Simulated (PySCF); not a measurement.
Unknown compound

An unknown has the formula C3H8F2OSi3. Its calculated NMR data are:

1H NMR (600 MHz, computed): δ 10.02 (m, 1H), 5.06 (m, 1H), 4.72 (m, 1H), 4.71 (m, 1H), 4.68 (m, 1H), 4.66 (m, 1H), 1.12 (m, 1H), 0.55 (m, 1H).

13C{1H} NMR (computed): δ 198.5 (CH), 131.4 (C), -1.6 (CH2).

Theoretical values (PySCF): shieldings: GIAO PBE0/pcSseg-1, GFN2-xTB geometry. One computed conformer, in vacuum, non-relativistic Hamiltonian.

References, each an isolated molecule treated in the same way: TMS for 1H, 13C.

Q: Deduce the structure.

A: 
- The formula gives 2 degrees of unsaturation (1 ring in the answer).
- 3 carbon signals for 3 carbons: no two carbons are equivalent.
- Carbon types of the structure: 1 × C, 1 × CH, 1 × CH2, leaving 5 H on heteroatoms.
- δC 198.5: aldehyde carbonyl carbon; low-lying n→π* states of the double bond to the heteroatom give a large paramagnetic term (-260 ppm).
- δC 131.4: fully substituted sp3 carbon bonded to 2 F and Si, α to a carbonyl; 2 electronegative neighbours deshield it.
- δC -1.6: sp3 CH2 bonded to 2 Si; an electropositive neighbour leaves it electron-rich and shielded.
- δH 10.02: hydrogen on an aldehyde carbonyl carbon; deshielded by the polar, anisotropic C=O bond.
- δH 5.06: hydrogen on a silicon bonded to 2 C, Si, in a 4-membered ring.
- δH 4.72, 4.66: hydrogen on a silicon bonded to 2 Si, in a 4-membered ring.
- δH 1.12, 0.55: hydrogen on an sp3 CH2 bonded to 2 Si.

Structure: `O=CC(F)(F)[Si@@H]1C[SiH2][SiH2]1`.

The data come from this structure; uniqueness wasn't tested.

Splittings by 19F in the carbon and heteronuclear signals aren't shown, as no couplings were computed. Shifts are as computed. Against solution values, carbons near 30 ppm lie about +3 ppm off and those near 130 ppm about +5 ppm. Of 1211 compounds with measured shifts, 218 miss one by over three times the rms of a fit or turn the order of signals round; such compounds aren't used in these exercises. Multiplicities follow the n + 1 count of equivalent neighbours, as no J values were calculated; m marks all less simple cases, F and P coupling included.

The PBE0/pcSseg-1 NMR shielding run behind this (17 atoms in its input) took 71 s on one thread of Arm Neoverse N1, with a peak memory of 0.96 GiB. The host was shared with other jobs, which can slow a run.
